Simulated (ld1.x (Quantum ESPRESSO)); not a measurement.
## Pseudopotential generation for tellurium: PAW, PBE, scalar-relativistic.

tellurium, PAW, made with ld1.x (Quantum ESPRESSO) 7.5 (PBE, scalar-relativistic). Core [Kr] 4d10, reference 5s1.75 5p4.25. Waves: 5s (bound): rcut 1.80, rcutus 1.95 bohr; 5s channel at 3.9 Ry: rcut 1.80, rcutus 1.95 bohr; 5p (bound): rcut 1.90, rcutus 2.35 bohr; 5p channel at 0.05 Ry: rcut 1.90, rcutus 2.35 bohr; 5d channel at 0.05 Ry: rc 2.55 bohr. Local part: the d channel. Core correction: Bessel-smoothed model core inside 2.05 bohr. Augmentation charge: BESSEL, radius 1.70 bohr.

All-electron outer shells of the reference configuration (PBE, scalar-relativistic, ld1.x):

```tsv
shell	level (eV)	outermost node (bohr)	outermost maximum (bohr)
4p	-114.77	0.38	0.74
4d	-42.00	0.36	0.81
5s	-15.30	0.91	1.80
5p	-6.09	1.00	2.17
```

(1) Is a potential produced?

Answers

(1) No. ld1.x (Quantum ESPRESSO) 7.5 stopped with "new_paw_hamiltonian: negative rho": the spherical valence density built from the smooth waves and the augmentation charge turned negative at some radius.

The calculation behind this lasted 0.79 s of wall time on one thread (processor not recorded).
